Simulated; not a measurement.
The numbers below are computed, except where a source is named.
The hassium ion Hs+, 107 electrons, occupied as [Rn] 5f14 6d4 7s2 7p1 (not the ground configuration). Code: a radial shooting solver on a logarithmic mesh with Libxc functionals. Model: scalar-relativistic Kohn-Sham, PBE, spin-polarised, spherical densities, finite nucleus; open shells are filled with parallel spins first (spin-orbit coupling, left out, can overturn this in heavy ions); Fermi nuclear charge, rms radius 5.97 fm (estimated from 0.836 A^(1/3) + 0.57 fm).

X-ray form factor f0, the Fourier transform of the density (f0(0) = 107):

| sin(theta)/lambda (1/angstrom) | f0 (electrons) |
|---|---|
| 0.05 | 105.607 |
| 0.1 | 102.012 |
| 0.15 | 97.327 |
| 0.2 | 92.347 |
| 0.25 | 87.429 |
| 0.3 | 82.697 |
| 0.4 | 73.958 |
| 0.5 | 66.326 |
| 0.6 | 59.845 |
| 0.8 | 49.839 |
| 1 | 42.669 |
| 1.25 | 36.153 |
| 1.5 | 31.156 |
| 2 | 23.310 |

The calculation behind this needed 0.49 s (wall time) on one thread (processor not recorded).
